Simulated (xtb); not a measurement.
xtb input (GFN1-xTB):

```bash
xtb mol.xyz --gfn 1 --sp --chrg 0 --uhf 1
```
mol.xyz:
```
8

C      0.62185557    -1.01984995     0.01631040
C      1.19752038     0.26442101     0.04097006
C      0.08810906     1.08736162     0.00759626
N     -1.00320143     0.28429872    -0.03215176
N     -0.66943158    -1.03457375    -0.02670749
H      2.23263324     0.54904883     0.07662433
H      0.00294194     2.16151533     0.00937181
H     -1.97205415     0.54976491    -0.06324171
```

Output:

```
           -------------------------------------------------
          |                Calculation Setup                |
           -------------------------------------------------

           -------------------------------------------------
          |                 G F N 1 - x T B                 |
           -------------------------------------------------

        Reference                      10.1021/acs.jctc.7b00118
      * Hamiltonian:
        H0-scaling (s, p, d)           1.850000    2.250000    2.000000
        zeta-weighting                 0.000000
      * Dispersion:
        s8                             2.400000
        a1                             0.630000
        a2                             5.000000
        s9                             0.000000
      * Repulsion:
        kExp                           1.500000
        rExp                           1.000000
      * Coulomb:
        alpha                          2.000000
        third order                    atomic
        anisotropic                    false
      * Halogen bond correction:
        rad-scale                      1.300000
        damping                        0.440000

          ...................................................
          :                      SETUP                      :
          :.................................................:
          :  # basis functions                  26          :
          :  # atomic orbitals                  26          :
          :  # shells                           16          :
          :  # electrons                        25          :
          :  # halogen bonds                     0          :
          :  max. iterations                   250          :
          :  Hamiltonian                  GFN1-xTB          :
          :  restarted?                      false          :
          :  GBSA solvation                  false          :
          :  PC potential                    false          :
          :  electronic temp.          300.0000000     K    :
          :  accuracy                    1.0000000          :
          :  -> integral cutoff          0.2500000E+02      :
          :  -> integral neglect         0.1000000E-07      :
          :  -> SCF convergence          0.1000000E-05 Eh   :
          :  -> wf. convergence          0.2000000E-04 e    :
          :  Broyden damping             0.4000000          :
          :  net charge                          0          :
          :  unpaired electrons                  1          :
          ...................................................

 iter      E             dE          RMSdq      gap      omega  full diag
   1    -14.3527742 -0.143528E+02  0.910E+00    3.75       0.0  T
   2    -14.3777112 -0.249371E-01  0.533E+00    3.06       1.0  T
   3    -14.3738703  0.384090E-02  0.120E+00    3.65       1.0  T
   4    -14.3798824 -0.601207E-02  0.147E-01    3.22       1.0  T
   5    -14.3799865 -0.104148E-03  0.398E-02    3.27       1.0  T
   6    -14.3799920 -0.543131E-05  0.403E-03    3.27       8.8  T
   7    -14.3799920 -0.806070E-07  0.155E-03    3.27      22.9  T
   8    -14.3799920 -0.592179E-08  0.270E-04    3.27     130.9  T
   9    -14.3799920 -0.255522E-09  0.669E-05    3.27     528.2  T
  10    -14.3799920 -0.146194E-11  0.174E-05    3.27    2033.6  T

   *** convergence criteria satisfied after 10 iterations ***

         #    Occupation            Energy/Eh            Energy/eV
      -------------------------------------------------------------
         1        2.0000           -0.8171005             -22.2344
       ...           ...                  ...                  ...
         7        2.0000           -0.5374187             -14.6239
         8        2.0000           -0.5188821             -14.1195
         9        2.0000           -0.5128217             -13.9546
        10        2.0000           -0.4410606             -12.0019
        11        2.0000           -0.4261887             -11.5972
        12        2.0000           -0.4210182             -11.4565
        13        1.0000           -0.3641887              -9.9101 (HOMO)
        14                         -0.2441312              -6.6431 (LUMO)
        15                         -0.1839152              -5.0046
        16                         -0.1229371              -3.3453
        17                         -0.1060582              -2.8860
        18                         -0.0839908              -2.2855
       ...                                ...                  ...
        26                          0.6698314              18.2270
      -------------------------------------------------------------
                  HL-Gap            0.1200574 Eh            3.2669 eV
             Fermi-level           -0.3483817 Eh           -9.4799 eV

 SCC (total)                   0 d,  0 h,  0 min,  0.004 sec
 SCC setup                      ...        0 min,  0.000 sec (  1.373%)
 Dispersion                     ...        0 min,  0.000 sec (  0.636%)
 classical contributions        ...        0 min,  0.000 sec (  0.227%)
 integral evaluation            ...        0 min,  0.001 sec ( 25.165%)
 iterations                     ...        0 min,  0.001 sec ( 26.092%)
 molecular gradient             ...        0 min,  0.002 sec ( 44.496%)
 printout                       ...        0 min,  0.000 sec (  1.885%)

         :::::::::::::::::::::::::::::::::::::::::::::::::::::
         ::                     SUMMARY                     ::
         :::::::::::::::::::::::::::::::::::::::::::::::::::::
         :: total energy             -14.198922161211 Eh    ::
         :: gradient norm              0.025959547586 Eh/a0 ::
         :: HOMO-LUMO gap              3.266929209921 eV    ::
         ::.................................................::
         :: SCC energy               -14.379992045599 Eh    ::
         :: -> electrostatic           0.015887476409 Eh    ::
         :: repulsion energy           0.183482863341 Eh    ::
         :: dispersion energy         -0.002412978954 Eh    ::
         :: halogen bond corr.         0.000000000000 Eh    ::
         :: add. restraining           0.000000000000 Eh    ::
         :: total charge               0.000000000000 e     ::
         :::::::::::::::::::::::::::::::::::::::::::::::::::::

           -------------------------------------------------
          |                Property Printout                |
           -------------------------------------------------

    * Orbital Energies and Occupations

         #    Occupation            Energy/Eh            Energy/eV
      -------------------------------------------------------------
         1        2.0000           -0.8171005             -22.2344
         2        2.0000           -0.7190060             -19.5651
         3        2.0000           -0.6609628             -17.9857
         4        2.0000           -0.6090319             -16.5726
         5        2.0000           -0.5904422             -16.0668
         6        2.0000           -0.5783631             -15.7381
         7        2.0000           -0.5374187             -14.6239
         8        2.0000           -0.5188821             -14.1195
         9        2.0000           -0.5128217             -13.9546
        10        2.0000           -0.4410606             -12.0019
        11        2.0000           -0.4261887             -11.5972
        12        2.0000           -0.4210182             -11.4565
        13        1.0000           -0.3641887              -9.9101 (HOMO)
        14                         -0.2441312              -6.6431 (LUMO)
        15                         -0.1839152              -5.0046
        16                         -0.1229371              -3.3453
Note: The following floating-point exceptions are signalling: IEEE_DENORMAL
normal termination of xtb
        17                         -0.1060582              -2.8860
        18                         -0.0839908              -2.2855
        19                          0.0860150               2.3406
        20                          0.2176608               5.9229
        21                          0.2627134               7.1488
        22                          0.2785442               7.5796
        23                          0.3264530               8.8832
        24                          0.3949082              10.7460
       ...                                ...                  ...
        26                          0.6698314              18.2270
      -------------------------------------------------------------
                  HL-Gap            0.1200574 Eh            3.2669 eV
             Fermi-level           -0.3483817 Eh           -9.4799 eV

  Mulliken/CM5 charges         n(s)   n(p)   n(d)
     1C     0.09008  0.18285   1.175  2.735  0.000
     2C    -0.09264 -0.12910   1.051  3.041  0.000
     3C     0.07440  0.09832   1.021  2.905  0.000
     4N    -0.10938 -0.40015   1.402  3.707  0.000
     5N    -0.25110 -0.36581   1.562  3.689  0.000
     6H     0.03250  0.08922   0.968  0.000  0.000
     7H     0.03179  0.09623   0.968  0.000  0.000
     8H     0.22435  0.42844   0.776  0.000  0.000

Wiberg/Mayer (AO) data.
largest (>0.10) Wiberg bond orders for each atom

 ---------------------------------------------------------------------------
     #   Z sym  total        # sym  WBO       # sym  WBO       # sym  WBO
 ---------------------------------------------------------------------------
     1   6 C    3.166 --     5 N    1.615     2 C    1.359     4 N    0.123
     2   6 C    3.974 --     3 C    1.504     1 C    1.359     6 H    0.980
     3   6 C    3.939 --     2 C    1.504     4 N    1.250     7 H    0.973
                             5 N    0.154
     4   7 N    3.503 --     3 C    1.250     5 N    1.125     8 H    0.909
                             1 C    0.123
     5   7 N    2.972 --     1 C    1.615     4 N    1.125     3 C    0.154
     6   1 H    1.006 --     2 C    0.980
     7   1 H    0.999 --     3 C    0.973
     8   1 H    0.966 --     4 N    0.909
 ---------------------------------------------------------------------------

Topologies differ in total number of bonds
Writing topology from bond orders to xtbtopo.mol

 dipole moment from electron density (au)
     X       Y       Z
  -0.3913   1.2355  -0.0077  total (Debye):    3.294

           -------------------------------------------------
          | TOTAL ENERGY              -14.198922161211 Eh   |
          | GRADIENT NORM               0.025959547586 Eh/α |
          | HOMO-LUMO GAP               3.266929209921 eV   |
           -------------------------------------------------

------------------------------------------------------------------------
------------------------------------------------------------------------
 total:
 SCF:
```
